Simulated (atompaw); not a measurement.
**u(r) = r·R(r): atom against pseudo-atom (thorium (Th))**

Columns: radius, all-electron u(r) and pseudo u(r) of the 7p shell (level -16.22 eV) of thorium in the configuration [Xe] 4f14 5d10 5f0 6s2 6p6 6d1 7s0 7p0; LDA (PW92), scalar-relativistic, PAW (atompaw) scheme, atompaw 4.2.0.5.

```
r (bohr)  all-electron   pseudo
   0.115        0.1050  -0.0041
   0.231       -0.1183  -0.0163
   0.346       -0.0903  -0.0355
   0.462        0.0997  -0.0609
   0.577        0.2101  -0.0903
   0.692        0.1968  -0.1220
   0.808        0.0991  -0.1541
   0.923       -0.0296  -0.1837
   1.038       -0.1530  -0.2088
   1.154       -0.2514  -0.2274
   1.269       -0.3148  -0.2375
   1.385       -0.3438  -0.2375
   1.500       -0.3413  -0.2267
   1.615       -0.3129  -0.2045
   1.731       -0.2639  -0.1707
   1.846       -0.2008  -0.1268
   1.962       -0.1274  -0.0732
   2.077       -0.0493  -0.0125
   2.192        0.0307   0.0534
   2.308        0.1104   0.1229
   2.423        0.1863   0.1923
   2.538        0.2575   0.2599
   2.654        0.3235   0.3241
   2.769        0.3822   0.3823
   2.885        0.4344   0.4344
   3.000        0.4789   0.4789
```

(1) How many radial nodes do the two functions have?

(2) Is the pseudo-wave norm-conserving?

## Answers

(1) The all-electron 7p function has n − l − 1 = 5 (the table is too coarse to show those close to the nucleus); the pseudo-wave has 1, since 1 lower shell of the same l stays in the valence.

(2) No, it belongs to a PAW set: the norm inside the radius is not constrained, and the difference is carried by the augmentation charge.

Cost: the atompaw run behind this took 11 s (wall time) on one thread (processor not recorded).
